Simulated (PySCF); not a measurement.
C5H11N2, charge -1, multiplicity 1. Atoms are numbered in the order given.

```xyz
18

C      2.5894     0.3237     0.0602
C      1.0660     0.5413    -0.1551
N      0.5306     1.4364    -0.8246
N      0.3620    -0.5118     0.6404
C     -1.0571    -0.7440     0.3849
C     -1.8993     0.4300     0.9011
C     -1.3785    -1.0551    -1.0904
H      2.8635     0.3451     1.1322
H      2.9330    -0.6525    -0.3392
H      3.1208     1.1235    -0.4675
H      0.8788    -1.3886     0.6482
H     -1.3302    -1.6339     0.9819
H     -1.6172     1.3303     0.3399
H     -1.6937     0.5966     1.9691
H     -2.9764     0.2241     0.7732
H     -2.4560    -1.2520    -1.2289
H     -1.0741    -0.1948    -1.7009
H     -0.8197    -1.9451    -1.4226
```
Charge -1, spin multiplicity 1.

Coordinates come from a B3LYP-D3(BJ)/def2-SVPD optimisation. The spin state was assumed, not searched. The isomer is the one that the SMILES or the coordinates give; other isomers of the formula were not compared. Other conformers were not sampled.

Calculation: B3LYP/def2-SVPD (PySCF).

Gas-phase values at a fixed geometry. A positive occupied level means that this level leaves the electron formally unbound; only the finite basis holds it.

```json
{
  "total_energy": "-306.42552 hartree",
  "highest_occupied_level": "1.12 eV",
  "lowest_empty_level": "3.79 eV",
  "orbital_gap": "2.68 eV",
  "dipole_moment_about_the_centre_of_nuclear_charge": "5.85 D",
  "mean_static_polarisability": "102.8 bohr³ (15.24 Å³)",
  "polarisability_principal_values": "82.7, 95.4, 130.4 bohr³"
}
```
